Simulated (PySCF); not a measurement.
# Gas-phase XPS of cis-Ti(NHMe2)2F4, computed

Species: cis-Ti(NHMe2)2F4, C₄H₁₄F₄N₂Ti (singlet state).
Structure used (PBE0-D3(BJ)/def2-SVP), in Å, numbered top down from 1:
```
atom  x, y, z in Å
Ti1   -1.0072    0.0933   -0.9488
N2    -0.8122    0.0284    1.3810
C3    -1.5432   -1.1237    1.9083
C4    -1.2587    1.2801    1.9890
H5     0.1765   -0.1024    1.5957
H6    -1.1519   -2.0419    1.4554
H7    -2.5976   -1.0277    1.6145
H8    -1.4797   -1.1823    3.0092
H9    -1.1901    1.2505    3.0909
H10   -0.6699    2.1158    1.5939
H11   -2.3062    1.4492    1.7026
F12   -1.0129    0.1123   -2.7039
N13    1.3248    0.1343   -0.9916
C14    1.7598    0.7036   -2.2673
C15    2.0164   -1.1042   -0.6666
H16    1.5045    0.8361   -0.2742
H17    1.2477    1.6620   -2.4186
H18    1.4712    0.0297   -3.0844
H19    2.8532    0.8592   -2.2939
H20    3.1145   -0.9823   -0.6820
H21    1.7085   -1.4655    0.3237
H22    1.7301   -1.8775   -1.3911
F23   -2.7253    0.1484   -0.5668
F24   -0.5793    1.8267   -0.6727
F25   -0.6828   -1.6585   -0.7316
```

The calculation used delta-SCF UKS SCAN, pcX-2 on the ionised atom (unc-x2c-TZVPall on a metal), pcseg-1 elsewhere, spin-free X2C in PySCF 2.14.0. Binding energies are ΔSCF values: E(core-ionised, relaxed orbitals) − E(ground state) at a fixed geometry, referred to the vacuum level.

Task: List the computed XPS lines with their assignment.

Result: 
```tsv
atom(s)	environment	level	binding energy (eV)	2p1/2 (eV)	above the level's lowest (eV)	count
Ti1	titanium bonded to 4 F and 2 N	Ti 2p3/2	464.16	469.87	0.00	1
N2/N13	nitrogen bonded to 2 C, Ti and H	N 1s	406.03	–	0.00	2
C3/C4/C14/C15	carbon bonded to N and 3 H	C 1s	291.71	–	0.00	4
F12/F23	fluorine bonded to Ti	F 1s	690.42	–	+0.28	2
F24/F25	fluorine bonded to Ti	F 1s	690.14	–	0.00	2
```

Lowest listed F 1s: F24/F25, bonded to Ti. Highest, 0.28 eV above it: F12/F23, bonded to Ti.

Task: Which effective nuclear charge Zeff reproduces each element's mean 1s value in the hydrogen-like formula E = 13.606 eV × Zeff²?

Result: C (Z = 6): mean 291.7 eV, Zeff = 4.63, Z − Zeff = 1.37; N (Z = 7): mean 406.0 eV, Zeff = 5.46, Z − Zeff = 1.54; F (Z = 9): mean 690.3 eV, Zeff = 7.12, Z − Zeff = 1.88. Means run over the listed sites, weighted by atom count.

Task: Express the binding energy of N 1s of N2 (atom 2)/N13 in atomic units and per mole.

Result: 406.03 eV = 14.9213 Eh = 39176 kJ/mol.

Topologically equivalent atoms share the value of their first member; where this conformer doesn't relate them by symmetry, their own values could differ. The 2p values add to the ΔSCF energy of one spin-free hole a correction within the shell (spin–orbit coupling, ligand field). 2p1/2 minus 2p3/2 (ligand field included): Ti 5.71 eV. Satellites of the metal's 2p lines aren't described. Isolated species at its PBE0-D3(BJ)/def2-SVP geometry, gas phase. Metal 2p energies of this one-determinant scheme are less reliable than its 1s energies.

Time: 80 s wall, 3.5 min CPU; peak memory 1.6 GiB. Hardware: 2 threads, AMD EPYC 9R45 (x86_64) (shared host).
